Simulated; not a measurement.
Spin moment (Bohr magnetons)/spin density at the nucleus (e/bohr^3) across the periodic table, neutral atoms in their NIST ground configurations, period by period with the f blocks last; some elements are not shown. Calculated with a radial shooting solver on a logarithmic mesh with Libxc functionals: scalar-relativistic Kohn-Sham, PBEsol, spin-polarised, spherical densities, finite nucleus; open shells are filled with parallel spins first (spin-orbit coupling, left out, can overturn this in heavy ions); Fermi nuclear charge, rms radius of each element as measured or else 0.836 A^(1/3) + 0.57 fm.

Li 1/0.221  B 1/-0.0200  C 2/-0.0285  N 3/-0.0393  O 2/-0.0188  F 1/-0.0160
Al 1/-0.121  Si 2/-0.188  P 3/-0.225  S 2/-0.0785  Cl 1/-0.0182
K 1/1.21  Sc 1/0.0313  Ti 2/0.0744  V 3/0.116  Cr 6/3.11  Mn 5/0.174  Fe 4/0.118  Co 3/0.0668  Ni 2/0.0277  Cu 1/7.00  Ga 1/-0.493  Ge 2/-0.839  As 3/-1.12  Se 2/-0.584  Br 1/-0.237
Rb 1/3.34  Zr 2/0.0566  Nb 5/7.74  Mo 6/8.39  Tc 5/0.315  Ru 4/12.1  Rh 3/13.8  Ag 1/17.4  In 1/-1.17  Sn 2/-2.04  Sb 3/-2.80  Te 2/-1.60  I 1/-0.697
Cs 1/7.77  Lu 1/-0.147  Hf 2/0.267  Ta 3/0.715  W 4/1.13  Re 5/1.54  Os 4/1.04  Ir 3/0.618  Pt 2/114  Au 1/130  Tl 1/-7.39  Pb 2/-13.7  Bi 3/-19.8  Po 2/-12.6  At 1/-5.99
Fr 1/53.2  Lr 1/-27.7  Rf 2/-1.67  Db 3/2.29  Sg 4/6.94  Bh 5/12.1  Hs 4/11.0
La 1/0.0211  Ce 2/0.443  Pr 3/1.15  Nd 4/1.62  Pm 5/2.12  Sm 6/2.65  Eu 7/3.22  Gd 8/3.59  Tb 5/2.43  Dy 4/1.97  Ho 3/1.52  Er 2/1.03  Tm 1/0.532
Ac 1/-0.315  Th 2/0.0722  Pa 3/1.34  U 4/2.20  Np 5/3.05  Pu 6/4.40  Am 7/5.11  Cm 8/5.01  Bk 5/3.08  Cf 4/2.15  Es 3/1.38  Fm 2/0.757  Md 1/0.299

Run times: 87 timed runs behind this needed 0.09 to 0.87 s of wall time each (median 0.33 s), on one thread (processor not recorded).
